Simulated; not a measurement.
The numbers below are computed, except where a source is named.
Fractional charge and spin in the 7s shell of dubnium: the spin-up occupation runs from 0 to 1 and the spin-down occupation from 0 to 1; the fullest corner is Db, [Rn] 5f14 6d(up 1.5, down 1.5) 7s(up 1, down 1). Code: a radial shooting solver on a logarithmic mesh with Libxc functionals. Model: scalar-relativistic Kohn-Sham, PBE, spin-polarised, spherical densities, finite nucleus; Fermi nuclear charge, rms radius of each element as measured or else 0.836 A^(1/3) + 0.57 fm. Energy (eV) above the fullest corner. The planes named below are the two flat planes that join the four corners, with an edge along up + down = one added electron.

down \ up       0     0.5      1
0          25.757  16.692  9.312
0.5        16.692   9.498  3.906
1           9.312   3.906  0.000

Corners above the fullest one (they belong to Db+ and the next ion): (up 1, down 0) 9.312 eV, (up 0, down 1) 9.312 eV, (up 0, down 0) 25.757 eV. With half an added electron in each spin the energy lies 0.186 eV from the planes, and with half an added electron in spin up alone -0.843 eV. The planes are only a guide here: the flat-plane condition holds for ground states with one frontier orbital, while this shell lies below other occupied shells, so the corners above the fullest one are inner-hole states and not the ground states of those ions.

Cost: 6 timed runs behind this needed 0.29 to 0.32 s of wall time each (median 0.3 s), on one thread (processor not recorded).
